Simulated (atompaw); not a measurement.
## LDA (PW92) PAW (atompaw) dataset for polonium (Po), scalar-relativistic all-electron reference.

Input for atompaw 4.2.0.5:

```
Po 84
LDA-PW scalarrelativistic loggrid 2001 logderivrange -3 5 201
6 6 5 4 0 0
6 1 4
0 0 0
c
c
c
c
c
v
c
c
c
c
v
c
c
c
c
1
2.80 2.25 2.20 2.25
y
0.85
n
y
0.45
n
custom polynom2 7 10 vanderbiltortho sinc
bessel
1.60
1.60
2.80
2.80
PWSCFOUT
UPFDX 0.0125d0 UPFXMIN -7.d0 UPFZMESH 84.d0
END
```

Command:

```bash
atompaw < Po.input > Po.log
```

Output (summary file):

```
Completed calculations for Po (AE)

 Exchange-correlation type: LDA, Perdew-Wang correlation

 Radial integration grid is logarithmic
 r0 =   8.2082241E-05 h =   6.8949083E-03   n =      2001 rmax =   8.0000000E+01

 Scalar relativistic calculation

 AEatom converged in  31 iterations
   nz     =  84.00
   delta  =       2.426275437451E-14

 All Electron Orbital energies:
  n  l      occupancy      energy
  1  0      2.0000000E+00 -6.8514149E+03
  2  0      2.0000000E+00 -1.2366450E+03
  3  0      2.0000000E+00 -3.0010779E+02
  4  0      2.0000000E+00 -6.9737022E+01
  5  0      2.0000000E+00 -1.2651132E+01
  6  0      2.0000000E+00 -1.2639008E+00
  2  1      6.0000000E+00 -1.0549771E+03
  3  1      6.0000000E+00 -2.4841240E+02
  4  1      6.0000000E+00 -5.2803922E+01
  5  1      6.0000000E+00 -7.8109932E+00
  6  1      4.0000000E+00 -4.2707880E-01
  3  2      1.0000000E+01 -1.9729311E+02
  4  2      1.0000000E+01 -3.3717981E+01
  5  2      1.0000000E+01 -2.4501194E+00
  4  3      1.4000000E+01 -1.2750655E+01

 Total energy
   Total                    :   -44362.00870672470774

 ---
 Completed calculations for Po (SC)

 Exchange-correlation type: LDA, Perdew-Wang correlation

 Radial integration grid is logarithmic
 r0 =   8.2082241E-05 h =   6.8949083E-03   n =      2001 rmax =   8.0000000E+01

 Scalar relativistic calculation

 SCatom converged in   4 iterations
   nz     =  84.00
   delta  =       2.812334960985E-15

 Valence Electron Orbital energies:
  n  l      occupancy      energy
   6  0      2.0000000E+00 -1.2639008E+00
   6  1      4.0000000E+00 -4.2707881E-01

 Total energy
   Total                    :   -44362.00870676238264
   Valence                  :     -793.11200856532912

 PAW parameters:
       lmax =            1
         rc =    2.8040729111789218
        irc =         1515
   rc_shape =    2.2644317385312775
    rc_vloc =    2.2028306506059501
    rc_core =    2.2644317385312775
   Vloc: truncated form - Vps(r)=A.sin(qr)/r for r<rc
   Projector type: improved polynomial pseudization + Vanderbilt ortho.
   Sinc^2 compensation charge shape zeroed at   2.2644E+00

 Number of basis functions     4
 No.   n  nodes  l      Energy         Cp coeff         Occ
  1    6    5    0   -0.1263901E+01  0.5261760E+01  0.2000000E+01
  2  999    6    0    0.8500000E+00  0.9811071E+01  0.0000000E+00
  3    6    4    1   -0.4270788E+00  0.1956591E+02  0.4000000E+01
  4  999    5    1    0.4500000E+00  0.9840664E+00  0.0000000E+00

 Eigenvalues of overlap operator (in the basis of projectors):
    1        1.27559821E-01
    2        1.66291455E-01
    3        5.33910671E+00
    4        3.77961406E+02

 Orbital leakage outside PAW augmentation regions
   orb  is_core?  %out_of_sphere
   1 0    T           0.00
   2 0    T           0.00
   3 0    T           0.00
   4 0    T           0.00
   5 0    T           0.00
   6 0    F          13.78
   2 1    T           0.00
   3 1    T           0.00
   4 1    T           0.00
   5 1    T           0.01
   6 1    F          43.79
   3 2    T           0.00
   4 2    T           0.00
   5 2    T           0.44
   4 3    T           0.00

 Summary of PAW energies
   Total valence energy     :   -793.11203275376420
   Smooth energy            :     12.69414476652563
   One center               :   -805.80617752028979
   Smooth kinetic           :      5.01071008444153
   Vloc energy              :      1.14129203339827
   Smooth exch-corr         :     -5.79560388562247
   One-center xc            :   -776.49010706050694
```

The run took about 13 s on one core of a shared server CPU.
